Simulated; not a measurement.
Program: an electronic-structure code. Geometries: PBE0-D4/def2-TZVP. ΔE: electronic, gas phase. CCSD(T)/CBS is the MP2 limit (def2-TZVPP, def2-QZVPP) plus CCSD(T) − MP2 in def2-TZVPP, frozen cores. This one scheme is used for every species. Functionals use def2-TZVPP. Scalar relativity is left out up to krypton. Each species was taken in one conformer, which may not be the lowest.

Reaction (redistribution): `[CH3][Zn][F]` + `N[PH][AlH2]` → `N[PH][Zn][F]` + `[CH3][AlH2]`

CCSD(T)/CBS gives -7.1 kJ/mol.

Question: Another level gave -10.0 kJ/mol. Which?
A. MP2/def2-TZVPP
B. BLYP/def2-TZVPP
C. LDA (SPW92)/def2-TZVPP
D. r2SCAN/def2-TZVPP

Answer: D. r2SCAN -10.0, LDA (SPW92) -5.8, MP2/def2-TZVPP -0.6, BLYP -14.6 kJ/mol.

Largest T1 diagnostic among the species: 0.016.

In def2-TZVPP, CCSD(T) changes the Hartree–Fock value by +12.0 kJ/mol (the triples alone add +1.1 kJ/mol) and MP2 by +12.6 kJ/mol. Leaving LDA and LC-ωPBE aside and taking each functional with its dispersion term where it has one, the values, not all of them listed here, spread over 9.4 kJ/mol, from BLYP-D4 to PBE-QIDH. LDA lies +3.5 kJ/mol from PBE without D4.

Wall times of runs on species here (6 to 8 atoms): BLYP-D4/def2-TZVPP single point (4 runs), 0.65 to 3 s each on 2 to 4 threads; CCSD(T)/def2-QZVPP single point, 6.2 min on 2 threads. They ran on various Arm Neoverse and Intel Xeon processors (where recorded). Some hosts were shared, so the times are rough. The program was a development build.
